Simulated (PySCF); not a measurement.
One of the candidates below gave these computed data.

All candidates are C6H5Cl.

| technique | computed result |
| --- | --- |
| 1H NMR | chemical shifts (computed TMS as zero) by class: 7.62 (2 H), 7.60 (2 H), 7.47 (1 H) ppm [GIAO PBE0/pcSseg-1] |
| 13C NMR | chemical shifts (computed TMS as zero) by class: 146.2 (1 C), 135.2 (2 C), 134.9 (2 C), 131.6 (1 C) ppm [GIAO PBE0/pcSseg-1] |
| Dipole | 1.76 D [PBE0/pcSseg-1] |
| Rotational structure | rotational constants A, B, C: 5.758, 1.591, 1.246 GHz [GFN2-xTB] |
| NMR, other nuclei | isotropic shieldings of nuclei other than C and H, by class: 711 (1 Cl) ppm [GIAO PBE0/pcSseg-1] |

Electronic properties: PySCF, gas phase, density fitting. Levels stand in brackets. Isolated species at its GFN2-xTB geometry, gas phase. Each NMR value is the plain mean over a class of atoms that symmetry, rotation or inversion makes alike.

Task: Which candidate is it?
A. `C=C=C=C/C=C\Cl`
B. `C=C1C=CC=C1Cl`
C. `C=C1C=C/C1=C\Cl`
D. `Clc1ccccc1`

Result: D. It is `Clc1ccccc1`. Numbering: `[Cl:1][c:2]1[cH:3][cH:4][cH:5][cH:6][cH:7]1`. Its formula, C6H5Cl, gives 4 degrees of unsaturation: 1 ring and 3 π bonds in the structure found (Kekulé form). 6 carbons fall into 4 classes; from least to most shielded: aromatic C–Cl carbon [C2] (146.2 ppm), aromatic CH carbon [C4/C6] (135.2 ppm, 2 C), aromatic CH carbon [C3/C7] (134.9 ppm, 2 C), aromatic CH carbon [C5] (131.6 ppm). Hydrogen classes from least to most shielded: 2 H on the ortho carbons, C3/C7 (7.62 ppm), 2 H on the meta carbons, C4/C6 (7.60 ppm), 1 H on the para carbon, C5 (7.47 ppm). The other shieldings belong to: 711 ppm, aryl chlorine [Cl1]. The optimised geometry has point group C2v and is an asymmetric top.

The others, at the same levels:
- `C=C=C=C/C=C\Cl` fails: it has 6 carbon classes against 4; its computed 13C shifts are 183.8 (1 C), 179.8 (1 C), 137.3 (1 C), 135.3 (1 C), 114.3 (1 C), 103.7 (1 C) ppm, 1H shifts are 7.10 (1 H), 6.48 (1 H), 6.35 (1 H), 5.63 (2 H) ppm and rotational constant A is 12.318 GHz (against 5.758 GHz).
- `C=C1C=C/C1=C\Cl` fails: it has 6 carbon classes against 4; its computed 13C shifts are 154.7 (1 C), 153.6 (1 C), 152.4 (1 C), 149.7 (1 C), 113.0 (1 C), 101.3 (1 C) ppm, 1H shifts are 7.43 (1 H), 7.17 (1 H), 5.93 (1 H), 5.02 (1 H), 4.98 (1 H) ppm and smallest rotational constant is 1.033 GHz (against 1.246 GHz).
- `C=C1C=CC=C1Cl` fails: it has 6 carbon classes against 4; its computed 13C shifts are 156.1 (1 C), 139.3 (1 C), 137.3 (1 C), 136.4 (1 C), 133.6 (1 C), 128.1 (1 C) ppm, 1H shifts are 6.60 (1 H), 6.55 (1 H), 6.48 (1 H), 6.24 (1 H), 6.24 (1 H) ppm and rotational constant A is 3.904 GHz (against 5.758 GHz).

Each candidate is one conformer, not necessarily the lowest. The conformers computed, where there is a choice (atom-mapped SMILES and torsion angles):
- `[CH2:1]=[C:2]=[C:3]=[CH:4]/[CH:5]=[CH:6]\[Cl:7]`: C3–C4–C5–C6 180°

Cost: 6 timed runs behind this (inputs of 12 atoms) took 12 to 22 s of wall time each (median 16 s), on one thread of AMD EPYC 7R43 or Arm Neoverse V2 (where recorded). Some hosts were shared with other jobs.
